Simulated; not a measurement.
The titanium ion Ti6+, 16 electrons, occupied as [Ne] 3s2 3p4.

Calculated with a radial shooting solver on a logarithmic mesh with Libxc functionals: scalar-relativistic Kohn-Sham, PBE, spin-unpolarised, spherical densities, finite nucleus; Fermi nuclear charge, rms radius 3.5921 fm.

Energy parts (eV):
| part | energy |
|---|---|
| total | -22914.551 |
| kinetic | 23114.682 |
| electron-nucleus | -52780.140 |
| Hartree | 7806.653 |
| exchange-correlation | -1055.746 |

Orbitals (lengths in bohr, moments of r in powers of bohr; r(max) is where P^2 peaks; r(90%) holds 90 % of the orbital's charge):
orbital  occ.  eigenvalue (eV)  r(90%)     <r^2>      <r>   r(max)
1s          2        -4980.128   0.124  0.006513  0.06959  0.04555
2s          2        -646.0291   0.503    0.1241   0.3241   0.2686
2p          6        -553.7228   0.475    0.1029   0.2889   0.2192
3s          2        -157.4481    1.38    0.9973   0.9349   0.8386
3p          4        -132.1956    1.45     1.079   0.9661   0.8525

The highest occupied level is 3p at -132.20 eV. The electron density at the nucleus is 8559 e/bohr^3 (large components only). The density falls to 0.001 e/bohr^3 at r = 2.29 bohr. For comparison, the ionisation energy in NIST's Atomic Spectra Database is 140.7 eV (semi-empirical). In exact Kohn-Sham theory the highest level is minus the ionisation energy, but local and semilocal functionals leave it too shallow, through self-interaction and a potential that decays too fast; potentials with the right tail come closer. Summed over all electrons, <r^2> = 7.191 bohr^2, which gives a Langevin (diamagnetic) susceptibility term of -5.7 x 10^-6 cm^3/mol.

Beside tabulated values, note that spin-unpolarised runs miss the spin-polarisation part of the exchange energy of open shells.

The run behind this took 0.05 s on one thread (processor not recorded).
